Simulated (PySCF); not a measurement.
C₃H₁₂GeOSi.
Numbering: `[CH3:1][CH:2]([CH3:3])[GeH2:4][O:5][SiH3:6]` (hydrogens: H7, H8, H9 on C1; H10 on C2; H11, H12, H13 on C3; H14, H15 on Ge4; H16, H17, H18 on Si6)

The closed-shell SCF was solved with PySCF and density fitting under several settings on one GFN2-xTB geometry (grid level 2 and gas phase unless stated).

```csv
settings,basis functions,SCF cycles,E (Eh),HOMO (eV),LUMO (eV),dipole (D)
PBE0/pcSseg-1,193,12,-2562.4335,-7.76,0.30,1.76
wB97X-D/def2-SVPD,241,11,-2562.8203,-9.58,1.78,1.81
PBE/def2-SVPD,241,13,-2562.0834,-6.48,-0.77,1.80
"OPBE/STO-3G, grid level 3, energy threshold 1e-08 Eh",59,9,-2534.2200,-1.72,4.92,0.76
```

Q: Estimate the rows for these settings: (1) PBE0/cc-pVDZ; (2) mPW1PW91/6-31G*, IEF-PCM dimethylsulfoxide, grid level 4.

A: 
```json
{"settings": "PBE0/cc-pVDZ", "basis functions": "161", "SCF cycles": "11", "E (Eh)": "-2562.6482", "HOMO (eV)": "-7.60", "LUMO (eV)": "0.48", "dipole (D)": "1.82"}
{"settings": "mPW1PW91/6-31G*, IEF-PCM dimethylsulfoxide, grid level 4", "basis functions": "130", "SCF cycles": "11", "E (Eh)": "-2563.1244", "HOMO (eV)": "-7.48", "LUMO (eV)": "0.50", "dipole (D)": "2.30"}
```

Q: Over all rows, what range does the HOMO–LUMO gap span?

A: From 5.71 eV (PBE/def2-SVPD) to 11.36 eV (wB97X-D/def2-SVPD). The functional of the narrowest has no exact exchange, that of the widest range-separated exact exchange.

Q: And the dipole moment?

A: From 0.76 D (OPBE/STO-3G, grid level 3, energy threshold 1e-08 Eh) to 2.30 D (mPW1PW91/6-31G*, IEF-PCM dimethylsulfoxide, grid level 4); the largest is 3.03 times the smallest, and the median is 1.81 D.

Q: Compare two rows with the functional PBE0: PBE0/cc-pVDZ and PBE0/pcSseg-1. Which energy is lower, and by how much?

A: PBE0/cc-pVDZ (161 functions) lies 0.2147 Eh or 135 kcal/mol below PBE0/pcSseg-1 (193 functions). The smaller set gives the lower energy; the two sets aren't nested, so the variational bound doesn't order them by size.

wB97X-D ran without the empirical dispersion term, which would shift the total energy alone. Cycle counts include a coarse-grid stage where the run had one. All basis functions are spherical, in the Pople sets too. Geometry: GFN2-xTB, one conformer.

The values belong to the conformer `[CH3:1][CH:2]([CH3:3])[GeH2:4][O:5][SiH3:6]`: C1–C2–Ge4–O5 65°, C2–Ge4–O5–Si6 8°.

Timing: 6 timed runs behind this (inputs of 18 atoms) took 12 s to 4.9 min of wall time each (median 38 s), on one thread of Arm Neoverse V1 or Intel Xeon at 2.5 GHz. Among them: OPBE/STO-3G NMR shielding, 12 s; PBE0/pcSseg-1 NMR shielding, 30 s; mPW1PW91/6-31G* indirect spin-spin coupling, 36 s; PBE0/cc-pVDZ indirect spin-spin coupling, 40 s; TDDFT wB97X-D/def2-SVPD, 4.9 min. The times give a sense of scale, and aren't a controlled comparison. The hosts were shared with other jobs.
